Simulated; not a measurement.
Coulomb parameter of the 5f shell of the uranium ion U+ in the model configuration [Rn] 5f1 7s2 7p2, as a second difference U = [E(n + 1) + E(n - 1) - 2 E(n)] / (1)^2 with all orbitals relaxed. "Bare": the charge of the atom changes with n. "Screened": the 7p shell takes up the change at fixed total charge, which measures U(5f,5f) + U(7p,7p) - 2 U(5f,7p). All-electron calculation, scalar-relativistic Kohn-Sham, LDA (Slater exchange, Perdew-Wang correlation), spin-unpolarised, spherical densities, point nucleus. Program: a radial shooting solver on a logarithmic mesh with Libxc functionals.

[
 {"case": "start", "configuration": "[Rn] 5f1 7s2 7p2", "E - E(n) (eV)": "0.000"},
 {"case": "bare +1", "configuration": "[Rn] 5f2 7s2 7p2", "E - E(n) (eV)": "-17.533"},
 {"case": "bare -1", "configuration": "[Rn] 7s2 7p2", "E - E(n) (eV)": "30.286"},
 {"case": "screened +1", "configuration": "[Rn] 5f2 7s2 7p1", "E - E(n) (eV)": "-12.587"},
 {"case": "screened -1", "configuration": "[Rn] 7s2 7p3", "E - E(n) (eV)": "18.247"}
]

U(bare) = 12.753 eV, U(screened by 7p) = 5.660 eV, against the Slater integral F0(5f,5f) = 19.118 eV with frozen orbitals.

Cost: 5 timed runs behind this took 0.24 to 0.26 s of wall time each (median 0.24 s), on one thread of Arm Neoverse N1. The hosts were shared, so the times are rough.
